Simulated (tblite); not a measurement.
A geometry optimisation, step by step.

Species: C5H11BOSi2.
Atom-mapped SMILES: `[CH3:1][C:2]1=[CH:3][CH:4]=[C:5]([O:6][SiH3:7])[BH:8][SiH2:9]1` (hydrogens: H10, H11, H12 on C1; H13 on C3; H14 on C4; H15, H16, H17 on Si7; H18 on B8; H19, H20 on Si9)

Computed with GFN2-xTB (tblite), gas phase: L-BFGS steps from a force-field or distance-geometry start until the largest atomic force falls under 0.01 eV/Å. 4 of its 225 geometries are shown.

Step 0: E = -681.2464 eV, largest atomic force 3.872 eV/Å
```
atom  x, y, z in Å  |  force x, y, z in eV/Å
C1     -3.253    0.313   -0.583   -2.103   1.848  -0.277
C2     -1.835    0.099   -0.368   -0.061   0.842   0.795
C3     -1.230   -0.881   -1.001   -0.764  -1.448  -1.442
C4      0.125   -1.262   -0.949   -0.668  -1.966  -1.718
C5      1.045   -0.713   -0.199    2.800   1.964   1.815
O6      2.329   -1.236   -0.281    1.970   1.574  -0.060
Si7     3.748   -0.203   -0.278   -1.462  -1.357  -0.045
B8      0.856    0.500    0.761   -0.816  -0.851   0.544
Si9    -0.972    1.225    0.819    1.758   0.264   0.253
H10    -3.612    1.132    0.121    0.049  -1.219  -0.621
H11    -3.483    0.745   -1.602    0.244  -0.684   0.756
H12    -3.808   -0.621   -0.447   -0.140   0.414  -0.058
H13    -1.900   -1.461   -1.670    0.657   0.039   0.207
H14     0.451   -2.124   -1.569   -0.391   0.461   0.308
H15     3.551    0.993    0.550    0.016  -0.129  -0.154
H16     4.076    0.195   -1.648   -0.232   0.013  -0.052
H17     4.855   -1.014    0.216   -0.264  -0.174   0.097
H18     1.544    0.585    1.711    0.153   0.079  -0.280
H19    -1.526    1.147    2.179   -0.288   0.080  -0.092
H20    -0.965    2.594    0.293   -0.456   0.253   0.023
```

Step 75: E = -682.1833 eV, largest atomic force 0.056 eV/Å
```
atom  x, y, z in Å  |  force x, y, z in eV/Å
C1     -3.354    0.273   -0.633    0.003  -0.011  -0.017
C2     -1.893    0.117   -0.353   -0.016  -0.003   0.042
C3     -1.170   -0.816   -1.003   -0.018   0.010   0.016
C4      0.228   -1.082   -0.848    0.011  -0.009   0.006
C5      1.130   -0.492   -0.009    0.013   0.009  -0.004
O6      2.399   -1.020   -0.060    0.030  -0.011  -0.004
Si7     3.857   -0.409   -0.378    0.027   0.008  -0.005
B8      0.812    0.647    0.951   -0.036   0.043  -0.003
Si9    -1.042    1.229    0.925   -0.011   0.047   0.023
H10    -3.834    0.855    0.149   -0.002  -0.024  -0.026
H11    -3.496    0.796   -1.580    0.001   0.022   0.006
H12    -3.850   -0.694   -0.716    0.013  -0.001  -0.009
H13    -1.667   -1.451   -1.731   -0.010  -0.020  -0.014
H14     0.620   -1.870   -1.482   -0.007  -0.037  -0.023
H15     4.182    0.778    0.418   -0.016  -0.026  -0.004
H16     3.930   -0.038   -1.795    0.006   0.025  -0.020
H17     4.692   -1.555   -0.048   -0.025  -0.008   0.015
H18     1.666    1.088    1.621    0.011   0.000   0.008
H19    -1.853    1.049    2.149    0.005   0.006  -0.003
H20    -1.362    2.603    0.476    0.021  -0.021   0.015
```

Step 149: E = -682.2251 eV, largest atomic force 0.019 eV/Å
```
atom  x, y, z in Å  |  force x, y, z in eV/Å
C1     -3.378    0.241   -0.593   -0.002   0.000   0.001
C2     -1.914    0.094   -0.348    0.001  -0.002   0.002
C3     -1.224   -0.912   -0.919    0.009  -0.006   0.005
C4      0.179   -1.175   -0.796    0.012   0.005  -0.007
C5      1.128   -0.486   -0.095    0.010   0.003   0.014
O6      2.392   -1.018   -0.182    0.004  -0.004  -0.013
Si7     3.882   -0.410   -0.290    0.010  -0.007   0.008
B8      0.850    0.750    0.753   -0.009   0.008  -0.011
Si9    -1.006    1.331    0.769   -0.010   0.005  -0.001
H10    -3.922    0.113    0.342    0.006   0.008  -0.010
H11    -3.593    1.246   -0.954   -0.008  -0.007   0.006
H12    -3.747   -0.483   -1.317   -0.006  -0.004   0.010
H13    -1.751   -1.618   -1.555   -0.007   0.011  -0.004
H14     0.535   -2.037   -1.351   -0.012  -0.014   0.002
H15     4.246    0.462    0.829    0.003  -0.002   0.002
H16     4.015    0.355   -1.535    0.011   0.001   0.010
H17     4.641   -1.652   -0.278   -0.004   0.003  -0.013
H18     1.734    1.260    1.329   -0.010   0.002   0.002
H19    -1.744    1.295    2.050    0.003   0.002  -0.012
H20    -1.329    2.654    0.194   -0.002   0.000   0.008
```

Step 224: E = -682.2541 eV, largest atomic force 0.010 eV/Å
```
atom  x, y, z in Å  |  force x, y, z in eV/Å
C1     -3.416    0.156   -0.432    0.000   0.001  -0.001
C2     -1.929    0.084   -0.347    0.001   0.000  -0.005
C3     -1.259   -0.930   -0.928   -0.001  -0.003   0.002
C4      0.158   -1.144   -0.929   -0.002   0.000   0.000
C5      1.145   -0.395   -0.351   -0.005   0.000   0.001
O6      2.406   -0.901   -0.535   -0.001  -0.001  -0.003
Si7     3.893   -0.471   -0.072    0.000  -0.005  -0.005
B8      0.902    0.893    0.428    0.003   0.007   0.006
Si9    -0.963    1.421    0.591   -0.005   0.000  -0.001
H10    -3.843    0.152    0.569   -0.004   0.005   0.004
H11    -3.715    1.091   -0.903    0.000   0.000   0.003
H12    -3.836   -0.674   -0.998    0.001  -0.003  -0.004
H13    -1.823   -1.691   -1.462    0.007   0.000  -0.005
H14     0.486   -2.031   -1.462   -0.003  -0.003   0.005
H15     4.011   -0.417    1.388    0.001  -0.001   0.003
H16     4.280    0.827   -0.629   -0.002   0.005  -0.001
H17     4.641   -1.576   -0.654    0.005  -0.002  -0.001
H18     1.818    1.477    0.867    0.000   0.001   0.003
H19    -1.572    1.445    1.938    0.001   0.001   0.004
H20    -1.390    2.696   -0.023    0.002  -0.004  -0.002
```

Problem. Summarise the path.

Solution. The energy falls by 97.23 kJ/mol from step 0 to step 224; nine tenths of that is first reached at step 39. It never rises by more than 0.2 meV. The largest force goes from 3.872 to 0.010 eV/Å. Among the bonds O6–Si7 changes most, from 1.755 to 1.615 Å; the atoms move by 0.732 Å rms after alignment.

What follows is the cost of the whole relaxation. Hardware: Arm Neoverse V2, one thread, on a shared host. Cost: 1.8 s of wall time.
